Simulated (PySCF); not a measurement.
C₃H₂F₃, SMILES F[C](C(F)=C)F (connectivity only; charge and spin as stated), charge +1, multiplicity 1. Atoms are numbered in the order given.

```xyz
8

C     -1.1152    -1.4887     0.0000
C      0.0183    -0.7463     0.0000
F      1.2225    -1.2449     0.0000
C     -0.0369     0.6773     0.0000
F     -1.1185     1.3135     0.0000
F      1.0017     1.3699     0.0000
H     -2.1029    -1.0186     0.0000
H     -1.0450    -2.5824     0.0000
```
Charge +1, spin multiplicity 1.

The structure is a stationary point at PBE0-D3(BJ)/def2-SVP. The spin state was assumed, not searched. The isomer is the one that the SMILES or the coordinates give; other isomers of the formula were not compared. The values are those of a single conformer.

Calculation: ωB97X/def2-TZVP in PySCF.

ESP charges are fitted to the potential on shells at 1.4 to 2.0 van der Waals radii. Atomic charges (e):

```json
[
 {"atom": "C1", "ESP fit": "-0.18", "Löwdin": "0.09", "Mulliken": "-0.12", "IAO": "-0.12", "meta-Löwdin": "-0.06"},
 {"atom": "C2", "ESP fit": "0.15", "Löwdin": "-0.34", "Mulliken": "0.13", "IAO": "0.23", "meta-Löwdin": "0.23"},
 {"atom": "F3", "ESP fit": "-0.08", "Löwdin": "0.30", "Mulliken": "-0.10", "IAO": "-0.21", "meta-Löwdin": "-0.20"},
 {"atom": "C4", "ESP fit": "0.57", "Löwdin": "-0.30", "Mulliken": "0.57", "IAO": "0.81", "meta-Löwdin": "0.77"},
 {"atom": "F5", "ESP fit": "0.00", "Löwdin": "0.43", "Mulliken": "0.00", "IAO": "-0.10", "meta-Löwdin": "-0.09"},
 {"atom": "F6", "ESP fit": "0.04", "Löwdin": "0.45", "Mulliken": "0.03", "IAO": "-0.09", "meta-Löwdin": "-0.07"},
 {"atom": "H7", "ESP fit": "0.22", "Löwdin": "0.17", "Mulliken": "0.24", "IAO": "0.23", "meta-Löwdin": "0.20"},
 {"atom": "H8", "ESP fit": "0.28", "Löwdin": "0.18", "Mulliken": "0.25", "IAO": "0.25", "meta-Löwdin": "0.21"}
]
```

Computed Mayer and Wiberg (Löwdin basis) orders of the bonds:
| bond | Mayer | Wiberg |
|---|---|---|
| C1–C2 | 1.59 | 1.83 |
| C2–F3 | 1.15 | 1.83 |
| C2–C4 | 1.25 | 1.34 |
| C4–F5 | 1.33 | 2.06 |
| C4–F6 | 1.37 | 2.09 |
| C1–H7 | 0.92 | 0.86 |
| C1–H8 | 0.92 | 0.86 |
